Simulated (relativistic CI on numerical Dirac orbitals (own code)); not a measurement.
**U⁶³⁺: sensitivity of the levels to the model**

Base calculation: Dirac-Coulomb-Breit CI, orbitals from a KLI potential per configuration, QED by a radiative potential, unscaled Slater integrals.

Configuration list (outside the closed core [Ar]): 3d10.4s, 3d10.4p, 3d10.4d, 3d10.4f, 3d10.5s, 3d10.5p, 3d10.5d, 3d10.5f, 3d10.5g, 3d9.4p2, 3d9.4s2, 3d10.6s, 3d8.4s.4p2, 3d10.6p, 3d9.4p.4d, 3d10.6d, 3d10.6f, 3d9.4p.4f, 3d9.4s.4p, 3d8.4s.4d2, 3d9.4d2, 3d10.7s, 3d9.4d.4f, 3d8.4s.4f2, 3d9.4s.4d, 3d9.4f2, 3d10.8s, 3d9.4s.4f, 3d8.4s2.4p, 3d9.4s.5s, 3d8.4s2.4d, 3d9.4s.5p, 3d8.4s2.4f, 3d8.4s.4p.4d, 3d9.4s.5d, 3d9.4s.5f. Levels of other configurations are missing.

Variants: (1) QED terms removed; (2) non-relativistic limit. Shifts of the energy above 3d10.4s 2S_1/2, in eV, for the lowest level and the first level of each name with at least 55 % of one term (blank where a level changes its place among those of its configuration and J or its character, or is not in the variant):

```csv
Level,Base,Δ(1),Δ(2)
3d10.4s 2S_1/2,0.00,0.00,0.00
3d10.4p 2P°_1/2,148.37,+3.16,-29.39
3d10.4p 2P°_3/2,471.50,+3.03,-352.52
3d10.4d 2D_3/2,683.63,+3.79,-366.95
3d10.4d 2D_5/2,749.95,+3.64,-433.27
3d10.4f 2F°_5/2,972.26,+3.79,-432.49
3d10.4f 2F°_7/2,992.02,+3.72,-452.25
3d10.5s 2S_1/2,1828.70,+1.93,-229.47
3d10.5p 2P°_1/2,1900.51,+3.42,-242.32
3d10.5p 2P°_3/2,2054.30,+3.35,-396.11
3d10.5d 2D_3/2,2156.69,+3.71,-402.52
3d10.5d 2D_5/2,2189.25,+3.64,-435.08
3d10.5f 2F°_5/2,2288.84,+3.72,-434.36
3d10.5f 2F°_7/2,2299.88,+3.68,-445.41
3d10.5g 2G_7/2,2354.13,+3.68,-440.43
3d10.5g 2G_9/2,2359.01,+3.66,-445.31
3d9.4s2 2D_5/2,2673.46,-3.81,+487.93
3d10.6s 2S_1/2,2747.19,+2.71,-325.34
3d10.6p 2P°_1/2,2787.31,+3.53,-331.90
3d9.4s2 2D_3/2,2861.74,-4.24,+299.64
3d10.6p 2P°_3/2,2872.55,+3.49,-417.15
3d10.6d 2D_3/2,2929.64,+3.69,-420.48
```

At this charge energies of transitions that change n are usually good to better than 1 %, and those within a shell (Δn = 0) to a few per cent.

Ionisation energy from one configuration of each of the two ions, the ground ones as tabulated or assumed: base 4597.42 eV; QED terms removed 4601.12 eV. The NIST ASD value (semi-empirical) is 4598 ± 5 eV.

LS names give the leading component of a level, which can be under half, so a name can repeat, a term be missing and a line seem to break the LS rules.

Cost: 3 timed runs behind this took 2.3 to 4.5 s of wall time each, on one thread (processor not recorded).
